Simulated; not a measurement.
C6H14BO2, charge +1, singlet, geometry from GFN2-xTB (a state made from the parent by changing its charge); REVPBE/STO-3G run with an electronic-structure code.

Here is a job for the program.
Input:
```yaml
crystal:
  periodic: [false, false, false]
  atoms:
    - {symbol: C, position_ang: [2.96317956, 1.18476801, 0.62094433]}
    - {symbol: C, position_ang: [2.58051972, 0.14879604, -0.42069068]}
    - {symbol: C, position_ang: [3.12348349, -1.23577095, -0.11563124]}
    - {symbol: O, position_ang: [1.13701180, 0.07292265, -0.49535854]}
    - {symbol: B, position_ang: [-0.00067885, -0.11858499, -0.06626367]}
    - {symbol: O, position_ang: [-1.13873377, -0.37372545, 0.32727405]}
    - {symbol: C, position_ang: [-2.58114361, -0.25777885, 0.35979258]}
    - {symbol: C, position_ang: [-2.94966756, 1.17557007, 0.69798031]}
    - {symbol: C, position_ang: [-3.13467295, -0.71885513, -0.97658708]}
    - {symbol: H, position_ang: [4.04299618, 1.30141968, 0.62563662]}
    - {symbol: H, position_ang: [2.64416335, 0.87004232, 1.61190495]}
    - {symbol: H, position_ang: [2.51665836, 2.14926755, 0.39275740]}
    - {symbol: H, position_ang: [2.88638168, 0.47338748, -1.42173933]}
    - {symbol: H, position_ang: [2.78595596, -1.95695273, -0.85557903]}
    - {symbol: H, position_ang: [4.20888899, -1.20479628, -0.13904308]}
    - {symbol: H, position_ang: [2.80656929, -1.56437349, 0.87144688]}
    - {symbol: H, position_ang: [-2.88903868, -0.93752440, 1.16238597]}
    - {symbol: H, position_ang: [-4.02838961, 1.25012099, 0.80012942]}
    - {symbol: H, position_ang: [-2.62858199, 1.85177994, -0.09098790]}
    - {symbol: H, position_ang: [-2.49586615, 1.48280959, 1.63679764]}
    - {symbol: H, position_ang: [-2.81582930, -0.05320582, -1.77532808]}
    - {symbol: H, position_ang: [-2.80706180, -1.72991203, -1.20459058]}
    - {symbol: H, position_ang: [-4.21986813, -0.71309059, -0.93264588]}
basis:
  gaussian:
    orbitals: STO-3G
hamiltonian:
  xc: revpbe
total_charge: 1
```

What the program printed (banner, timings and long lists left out):

```
Functional definition: revPBE
844 factors; integrals over basis functions are off by at most 3.9e-5 eV
mean field evaluation 1: about -11072.9897 eV, gradient 2.2e1 eV
mean field evaluation 2: about -11071.4870 eV, gradient 3.3e1 eV
mean field evaluation 4: about -11074.3341 eV, gradient 7.8e-1 eV
mean field evaluation 8: about -11074.0708 eV, gradient 1.1e-2 eV
mean field evaluation 16: about -11074.0708 eV, gradient 2.2e-5 eV
mean field -11074.07075660 eV, -406.9645940303 hartree, gradient 2.2e-5 eV, S^2 0.000000; 0 other end points of the search recorded, 0 dependent functions left out
reference -11074.07080594 eV, -406.9645958433 hartree; 35, 35 occupied and 24, 24 virtual orbitals, 844 factors
Total energy: -11074.07080594 eV, -406.9645958433 hartree
```
